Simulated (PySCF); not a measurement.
# Finite-field polarisability of Mn⁺ (manganese, charge +1)

[Ar] 3d5 4s1, high-spin 7S determinant. Computed with PySCF 2.14 in ANO-RCC-VTZP, with the spin-free X2C one-electron Hamiltonian (Gaussian nucleus). Frozen: [Ar]. Energy changes in a uniform field (μhartree):

```tsv
axis	F (au)	HF	MP2	CCSD	CCSD(T)
x	0.0023	-100.977	-90.703	-91.595	-91.367
x	0.0046	-403.650	-362.682	-366.223	-365.314
```

(1) Derive α along x at CCSD(T) from the two fields.

(2) And the mean polarisability at each level?

The basis has no added diffuse functions, which lowers α.

Results:

(1) With ΔE = −αF²/2 − γF⁴/24, α = −(16 ΔE(F) − ΔE(2F))/(6F²) = 34.55 bohr³.

(2) HF 38.18, MP2 34.30, CCSD 34.63, CCSD(T) 34.55 bohr³.
